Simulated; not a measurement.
The polonium ion Po48+, 36 electrons, occupied as [Kr]. Calculated with a radial shooting solver on a logarithmic mesh with Libxc functionals: scalar-relativistic Kohn-Sham, r2SCAN, spin-unpolarised, spherical densities, finite nucleus; meta-GGA in the generalised Kohn-Sham scheme; Fermi nuclear charge, rms radius 5.5628 fm.

Normalised radial functions P(r) = r R(r), r in bohr:

r	2s	2p	3d
0.0008561	0.8178	0.0220	0.0000
0.001088	0.9669	0.0325	0.0001
0.001373	1.1297	0.0474	0.0002
0.001745	1.3161	0.0701	0.0003
0.002218	1.5165	0.1035	0.0006
0.00282	1.7228	0.1524	0.0011
0.003585	1.9205	0.2238	0.0021
0.004521	2.0824	0.3229	0.0038
0.005747	2.1879	0.4683	0.0073
0.007306	2.1869	0.6721	0.0137
0.009287	2.0254	0.9511	0.0255
0.01181	1.6453	1.3203	0.0472
0.01489	1.0248	1.7701	0.0843
0.01893	0.1065	2.3217	0.1507
0.02406	-1.0441	2.9203	0.2627
0.03059	-2.2828	3.4813	0.4431
0.03889	-3.3663	3.8762	0.7169
0.04904	-3.9920	3.9612	1.0857
0.06234	-3.9870	3.6401	1.5640
0.07925	-3.3107	2.9180	2.0780
0.1007	-2.2338	1.9717	2.4991
0.1281	-1.1804	1.0770	2.6573
0.1628	-0.4628	0.4500	2.4243
0.2053	-0.1320	0.1407	1.8539
0.261	-0.0229	0.0278	1.1158
0.3318	-0.0023	0.0033	0.5032
0.4218	-0.0001	0.0002	0.1579
0.5363	0.0000	0.0000	0.0311
0.6763	0.0000	0.0000	0.0037
0.8597	0.0000	0.0000	0.0002
1.093	0.0000	0.0000	0.0000

2s: eigenvalue -19336.3 eV, 1 radial node at r = 0.0194 bohr, <r> = 0.0653 bohr, 90 % of the charge inside 0.102 bohr. 2p: eigenvalue -16860.1 eV, 0 radial nodes, <r> = 0.0596 bohr, 90 % of the charge inside 0.0973 bohr. 3d: eigenvalue -5079.0 eV, 0 radial nodes, <r> = 0.152 bohr, 90 % of the charge inside 0.234 bohr.

Time and hardware: the run behind this took 0.1 s on one thread (processor not recorded).
